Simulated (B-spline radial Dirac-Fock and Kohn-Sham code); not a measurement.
X-ray form factors of protactinium in several charge states

Model: configuration-average Dirac-Fock orbitals. Program: a radial atomic solver.

Configurations: Pa⁵³⁺ [Kr] 4d2; Pa⁵⁶⁺ [Ar] 3d10 4s2 4p5; Pa⁵⁷⁺ [Ar] 3d10 4s2 4p4; Pa⁶⁰⁺ [Ar] 3d10 4s2 4p1; Pa⁶¹⁺ [Ar] 3d10 4s2. The first column is f₀ of Pa⁵³⁺, the others are differences from it.

```csv
s (Å⁻¹),Pa⁵³⁺,Δ Pa⁵⁶⁺,Δ Pa⁵⁷⁺,Δ Pa⁶⁰⁺,Δ Pa⁶¹⁺
0,38.000,-3.000,-4.000,-7.000,-8.000
0.1,37.887,-2.974,-3.966,-6.942,-7.934
0.2,37.553,-2.898,-3.866,-6.771,-7.740
0.3,37.007,-2.775,-3.703,-6.493,-7.425
0.4,36.266,-2.611,-3.485,-6.120,-7.001
0.5,35.352,-2.411,-3.221,-5.666,-6.487
0.7,33.111,-1.940,-2.596,-4.590,-5.264
0.9,30.517,-1.430,-1.918,-3.418,-3.929
1.1,27.803,-0.948,-1.275,-2.295,-2.648
1.4,23.919,-0.376,-0.508,-0.939,-1.094
```

Values without a named source are computed, but for edge energies of neutral atoms, which are taken from tables.
